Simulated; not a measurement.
Results of a calculation; reference values are marked as such.
Md III, configuration [Rn] 5f13. Code: a radial shooting solver on a logarithmic mesh with Libxc functionals. Model: scalar-relativistic Kohn-Sham, BP86, spin-unpolarised, spherical densities, point nucleus.

Unscreened Slater integrals over Kohn-Sham orbitals (hartree). Empty in this configuration: 7s.

| integral | value |
|---|---|
| F0(5f,5f) | 0.85167 |
| F2(5f,5f) | 0.41690 |
| F4(5f,5f) | 0.27085 |
| F6(5f,5f) | 0.19847 |
| F0(5f,6p) | 0.65410 |
| F2(5f,6p) | 0.27918 |
| G2(5f,6p) | 0.17882 |
| G4(5f,6p) | 0.13146 |
| F0(5f,6s) | 0.77466 |
| G3(5f,6s) | 0.23619 |
| F0(5f,5d) | 0.99572 |
| F2(5f,5d) | 0.47424 |
| F4(5f,5d) | 0.30712 |
| G1(5f,5d) | 0.56926 |
| G3(5f,5d) | 0.35226 |
| G5(5f,5d) | 0.25169 |
| F0(5f,7s) | 0.36118 |
| G3(5f,7s) | 0.021689 |
| F0(6p,6p) | 0.57282 |
| F2(6p,6p) | 0.31214 |
| F0(6p,6s) | 0.63476 |
| G1(6p,6s) | 0.38012 |
| F0(6p,5d) | 0.70523 |
| F2(6p,5d) | 0.22369 |
| G1(6p,5d) | 0.061461 |
| G3(6p,5d) | 0.058988 |
| F0(6p,7s) | 0.34688 |
| G1(6p,7s) | 0.041853 |
| F0(6s,6s) | 0.73309 |
| F0(6s,5d) | 0.86546 |
| G2(6s,5d) | 0.14834 |
| F0(6s,7s) | 0.35698 |
| G0(6s,7s) | 0.015084 |
| F0(5d,5d) | 1.2315 |
| F2(5d,5d) | 0.65028 |
| F4(5d,5d) | 0.44389 |
| F0(5d,7s) | 0.37113 |
| G2(5d,7s) | 0.012950 |
| F0(7s,7s) | 0.28593 |

Derived for the open shells (J is the average intra-shell exchange parameter used in DFT+U). 5f: F4/F2 = 0.650, F6/F2 = 0.476, J = (286 F2 + 195 F4 + 250 F6)/6435 = 0.03445 hartree.

The run behind this took 0.22 s (wall time) on one thread of Arm Neoverse V2. The host was shared, so the time is rough.
